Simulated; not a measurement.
Isolated molecules relaxed with PBE0-D4/def2-TZVP; ΔE leaves out vibrations. CCSD(T)/CBS adds triple-zeta CCSD(T) − MP2 to the extrapolated MP2 energy (def2 sets, frozen cores). This one scheme is used for every species. Functionals use def2-TZVPP. B3LYP here is the variant with VWN-RPA as its local correlation; programs differ in this. One conformer a species, not always the lowest.

Consider the ligand exchange at the Si–N bond: `[SiH3][SiH2][N]1[CH2][AlH]1` + `O=CO` → `O=CO[SiH2][SiH3]` + `[CH2]1[NH][AlH]1`.

| level | ΔE (kJ/mol) |
| --- | --- |
| B3LYP-D4 | -6.8 |
| r2SCAN | -8.4 |
| SCS-MP2/def2-TZVPP | -6.4 |
| MP2/def2-QZVPP | -5.5 |

(1) What does CCSD(T)/CBS give? (An estimate is asked.)

Largest T1 diagnostic among the species: 0.016.

Results:

(1) The calculation gave: -9.1 kJ/mol. The listed levels differ from it by 2.3, 0.7, 2.7, 3.6 kJ/mol.

The D4 term adds +3.1 kJ/mol with B3LYP and +2.1 kJ/mol with PBE0; it sums over pairs of atoms, weighted by their polarisabilities, and B3LYP, whose exchange is more repulsive, gets the larger term. In def2-TZVPP, CCSD(T) changes the Hartree–Fock value by +3.9 kJ/mol (the triples alone add +0.7 kJ/mol) and MP2 changes it by +6.7 kJ/mol.

CCSD(T)/CBS has its own doubt, a few kJ/mol and more with outer-core shells, so smaller differences from it don't rank the levels.

Wall times of runs on species here (5 to 13 atoms): PBE0-D4/def2-TZVPP single point (4 runs), 1.4 to 3.8 s each on 2 to 4 threads; CCSD(T)/def2-QZVPP single point, 8 min on 2 threads. They ran on various AMD EPYC and Arm Neoverse processors. The hosts were shared, and the program was a development build.
